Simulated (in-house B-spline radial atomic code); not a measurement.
Removing one electron from the actinium ion Ac⁷⁺

Closed shell [Xe] 4f14 5d10 6s2 (6p1/2)2. Computed with a B-spline radial code for spherical atoms: Koopmans values of Dirac-Hartree-Fock plus a diagonal self-energy, in second order or with its direct term screened (direct RPA, with the hole-particle interaction, or full time-dependent Hartree-Fock), linearised in energy; no-pair Dirac-Coulomb Hamiltonian, finite nucleus. Shifts add to the Koopmans value (the ΔSCF shift is orbital relaxation alone); the final value takes TDHF screening with Breit and QED.

The shells are closed in jj coupling only; the real ground state mixes other jj configurations.

Command:
```bash
python run_mb.py task.json out
```
Settings (nuclear radius in fm, box in bohr, cutoff in hartree; a minus after a letter marks j = l - 1/2):
```
basis_form          2
Z                   89
core_configuration  [Xe] 4f14 5d10 6s2 6p-2
rms_radius          5.66974
mass_number         227
speed_of_light      137.036
box_radius          8.943
lmax                7
intervals           61
virtual_cutoff      31684.0
```

Cost of the run: 80 s on 1 thread of Intel(R) Xeon(R) 6975P-C (shared host).

Energies in eV:

```
subshell  Koopmans  ΔSCF shift  second order  direct RPA  hole-particle  TDHF  Breit + QED  final
   6p1/2    100.06      -0.311             ?           ?              ?     ?            ?      ?
```

Task: What does the self-energy do to 6p1/2?

Result: It shifts the removal energy by 1.175 eV in second order, 0.992 with direct RPA, 1.060 with the hole-particle term and 1.127 with TDHF screening (quasi-particle weight 0.979); Breit and QED add -0.150 eV. The final value is 101.04 eV, against 98.9 ± 2.1 eV (NIST, tabulated theory).
